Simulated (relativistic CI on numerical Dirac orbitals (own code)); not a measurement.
Sg⁸²⁺: sensitivity of the levels to the model

Base calculation: Dirac-Coulomb-Breit CI, separate exchange-only KLI orbitals for each configuration, model QED (radiative potential, 1s self-energy scaled to tabulated hydrogen-like ionisation energies), unscaled Slater integrals.

Configurations in the expansion (outside the closed core [Ne]): 3s2 3p6 3d6, 3s2 3p5 3d7, 3s2 3p4 3d8, 3s 3p6 3d7, 3p6 3d8, 3s 3p5 3d8, 3s2 3p6 3d5 4s, 3s2 3p6 3d5 4p, 3s2 3p4 3d7 4s, 3s2 3p6 3d5 4d, 3s2 3p5 3d6 4s, 3s2 3p6 3d5 4f, 3s2 3p6 3d4 4s2, 3s2 3p6 3d5 5s, 3s2 3p5 3d5 4s2, 3s 3p6 3d6 4s. Levels of other configurations are missing.

The lowest level and the first level of each name with at least 55 % of one term (blank where a level has no safe partner in the second run):

| Level | Base (eV) | Shift (eV) |
| --- | --- | --- |
| 3s2 3p6 3d6 3F_4 | 0.00 | 0.00 |
| 3s2 3p6 3d6 3P_0 | 48.94 | -0.01 |
| 3s2 3p6 3d6 3H_6 | 379.88 | +0.02 |
| 3s2 3p6 3d6 3G_5 | 381.51 | +0.02 |
| 3s2 3p6 3d6 3F_3 | 424.38 | +0.01 |
| 3s2 3p6 3d6 3P_1 | 425.16 | +0.01 |
| 3s2 3p6 3d6 5D_2 | 750.86 | +0.04 |
| 3s2 3p6 3d6 5D_0 | 754.85 | +0.04 |
| 3s2 3p6 3d6 3H_5 | 762.48 | +0.04 |
| 3s2 3p6 3d6 1I_6 | 765.16 | +0.04 |
| 3s2 3p6 3d6 1S_0 | 869.83 | +0.02 |
| 3s2 3p5 3d7 3P°_0 | 917.60 | -0.68 |
| 3s2 3p5 3d7 3F°_4 | 943.23 | -0.68 |
| 3s2 3p5 3d7 5G°_5 | 1279.61 | -0.68 |

At this charge energies of transitions that change n are usually good to better than 1 %, and those within a shell (Δn = 0) to a few per cent.

One thing was changed in a second run, which moved the levels as shown. Which?
A. one mean potential for all configurations
B. Breit term removed
C. configuration mixing switched off
D. QED terms removed

A. One mean potential for all configurations. One potential for all configurations removes the relaxation of the orbitals, which moves whole configurations and changes the integrals a little.

LS names give the leading component of a level, which can be under half, so a name can repeat, a term be missing and a line seem to break the LS rules.

Timing: two timed runs behind this needed 1.1 s of wall time each, on one thread (processor not recorded).
